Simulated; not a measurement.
`BCB(C)F` and `C[Se]B(C)F` differ in one atom or group.

PBE0-D4/def2-TZVP geometries, multiplicity 1. Each molecule was computed in one conformer, which needn't be the lowest.

Scalar relativity is left out up to krypton.

```json
{"property": "LUMO energy (PBE0/def2-TZVPP) / eV", "`BCB(C)F`": "-1.62"}
{"property": "HOMO energy (ωB97M-V/def2-TZVPP) / eV", "`BCB(C)F`": "-11.04"}
{"property": "LUMO energy (ωB97M-V/def2-TZVPP) / eV", "`BCB(C)F`": "0.32"}
{"property": "LUMO energy (PBE/def2-TZVPP) / eV", "`BCB(C)F`": "-2.60"}
{"property": "HOMO–LUMO gap (ωB97M-V/def2-TZVPP) / eV", "`BCB(C)F`": "11.36"}
{"property": "HOMO energy (B3LYP/def2-TZVPP) / eV", "`BCB(C)F`": "-8.53"}
```

Problem. Give the same properties after the change, and the shifts. (Estimate.)

Solution. The calculation gave: 
| property | `C[Se]B(C)F` | shift |
| --- | --- | --- |
| LUMO energy (PBE0/def2-TZVPP) / eV | -0.22 | 1.40 |
| HOMO energy (ωB97M-V/def2-TZVPP) / eV | -9.12 | 1.92 |
| LUMO energy (ωB97M-V/def2-TZVPP) / eV | 1.77 | 1.45 |
| LUMO energy (PBE/def2-TZVPP) / eV | -1.15 | 1.45 |
| HOMO–LUMO gap (ωB97M-V/def2-TZVPP) / eV | 10.89 | -0.47 |
| HOMO energy (B3LYP/def2-TZVPP) / eV | -6.76 | 1.77 |

With PBE0 the HOMO rises by 1.76 eV and the LUMO rises by 1.40 eV, so the gap narrows by about 0.36 eV. PBE moves the HOMO by 1.46 eV and ωB97M-V by 1.92 eV.

B3LYP here is the variant with VWN-RPA as its local correlation; programs differ in this.

Spin–orbit coupling is left out; it splits and shifts lone-pair levels of the heavy atoms by tenths of an eV.

Positive LUMOs are unbound, so they and the gaps depend on the basis.

Wall times of runs on species here (11 to 12 atoms): PBE0-D4/def2-TZVPP single point (2 runs), 2.6 to 6 s each; wB97M-V/def2-TZVPP single point (2 runs), 10 to 22 s each; B97M-V/def2-TZVPP single point, 18 s; PBE0-D4/def2-TZVP relaxation (2 runs), 37 to 46 s each; PBE0-D4/def2-TZVP vibrational analysis, 5.4 min. They ran on 4 threads of Arm Neoverse V1 (where recorded). Some hosts were shared, and the program was a development build.
